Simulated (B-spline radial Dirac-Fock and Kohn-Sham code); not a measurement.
Model: Dirac-Fock (average of configuration) total-energy differences with a finite nucleus, the Breit interaction including its frequency dependence, and self-energy and vacuum-polarisation corrections. Program: an atomic code on a B-spline grid. Correlation and solid-state effects are left out.

**Question.** Identify the element and charge state from the binding energies below (tabulated ground configuration; the least bound level is included).

```
level  binding energy (eV)
   L1              11702.8
   L2              11253.0
   L3              10450.4
   M1               4354.0
   M2               4167.0
   M3               3973.3
 M4,5               3700.4
```

**Answer.** Dy⁴⁵⁺: Z = 66 with 21 electrons, [Ar] 3d3.

**Question.** An atom or ion in its tabulated ground configuration has these computed binding energies (the last is its least bound level). Which is it?

```csv
level,binding energy (eV)
3p1/2,7864.6
3d3/2,5656.1
4s,2716.2
4p3/2,2083.3
4d3/2,1759.2
4f5/2,1255.9
5d5/2,701.4
```

**Answer.** No²⁴⁺: Z = 102 with 78 electrons, [Xe] 4f14 5d10.

**Question.** Identify the element and charge state from the binding energies below (tabulated ground configuration; the least bound level is included).

```tsv
level	binding energy (eV)
2s	20719.5
2p1/2	20072.4
2p3/2	17750.2
3s	7856.8
3p1/2	7584.8
3p3/2	7000.0
3d	6572.3
```

**Answer.** Bi⁶¹⁺: Z = 83 with 22 electrons, [Ar] 3d4.

**Question.** Identify the element and charge state from the binding energies below (tabulated ground configuration; the least bound level is included).

| level | binding energy (eV) |
| --- | --- |
| K | 71161.5 |
| L1 | 13749.5 |
| L2 | 13187.2 |
| L3 | 11848.9 |
| M1 | 4414.3 |
| M5 | 3400.7 |
| N4,5 | 1606.3 |

**Answer.** W³⁷⁺: Z = 74 with 37 electrons, [Kr] 4d1. The hydrogen-like estimate √(E/Ry) = 72.3 for the K level lies 1.7 below Z (screening lowers it, relativity raises it); the outermost level, at 1606.3 eV, fixes the charge.

**Question.** An atom or ion in its tabulated ground configuration has these computed binding energies (the last is its least bound level). Which is it?

| level | binding energy (eV) |
| --- | --- |
| L1 | 15152.4 |
| L2 | 14525.4 |
| M1 | 4217.3 |
| M2 | 3938.9 |
| M4 | 3077.0 |
| N1 | 1501.3 |
| N6,7 | 807.7 |

**Answer.** Au²⁵⁺: Z = 79 with 54 electrons, [Kr] 4d10 4f8.
